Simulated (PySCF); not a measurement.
Compound: C6H5PSe.
Cartesian coordinates in Å at the PBE0-D3(BJ)/def2-SVP level; atoms count from 1:
```
atom  x, y, z in Å
C1     2.8696   -1.4165    0.4214
C2     2.0617   -0.5163    0.5301
P3     0.9089    0.7894    0.7623
Se4    0.8572    1.5900    2.6797
C5     0.5320    1.5456   -0.7905
C6    -0.3990    0.6522   -0.4373
C7    -1.6701    0.0782   -0.7968
C8    -2.2872   -0.8267   -0.0252
H9     3.5849   -2.2144    0.3248
H10    0.7634    2.2924   -1.5528
H11   -2.1228    0.4205   -1.7345
H12   -3.2547   -1.2508   -0.3033
H13   -1.8381   -1.1594    0.9151
```

Level: PBE0/pcSseg-1 in PySCF, non-relativistic, on one gas-phase PBE0-D3(BJ)/def2-SVP geometry that isn't relaxed in the solvent. The solvent is an IEF-PCM continuum (van der Waals radii × 1.2). Specific hydrogen bonds and non-electrostatic terms are outside this model. Spin–orbit coupling is left out although an atom past zinc is present.

| run | E − E(gas) (kJ/mol) | HOMO (eV) | HOMO–LUMO gap (eV) | dipole (D) |
| --- | --- | --- | --- | --- |
| gas | 0.00 | -6.20 | 4.20 | 4.63 |
| P | -16.66 | -6.37 | 4.46 | 5.49 |
| Q | -31.99 | -6.55 | 4.70 | 6.28 |

**Question.** The runs were made in benzene and dichloromethane. Which run belongs to which solvent?

**Answer.** P = benzene, Q = dichloromethane. The dielectric constants are 2.271 (benzene), 8.93 (dichloromethane), and the energy falls further as ε rises. In this model the ground state sees the solvent through ε alone.

**Question.** How constant is the ratio of the lowering to (ε − 1)/(2ε + 1)?

**Answer.** 
```
        solvent  (ε − 1)/(2ε + 1)  E − E(gas) (kJ/mol)  ratio (kJ/mol)  polarisation term (kJ/mol)
        benzene             0.229               -16.66           -72.6                      -18.38
dichloromethane             0.420               -31.99           -76.1                      -38.32
```

The ratio changes by +4.7 % in size from benzene to dichloromethane. The polarisation term is half the interaction of the solute with the induced surface charges.

Time and hardware: 3 timed runs behind this (PBE0/pcSseg-1 NMR shielding; inputs of 13 atoms) needed 31 to 39 s of wall time each, on one thread of Intel Xeon Platinum 8488C. The hosts were shared with other jobs, which can slow a run.
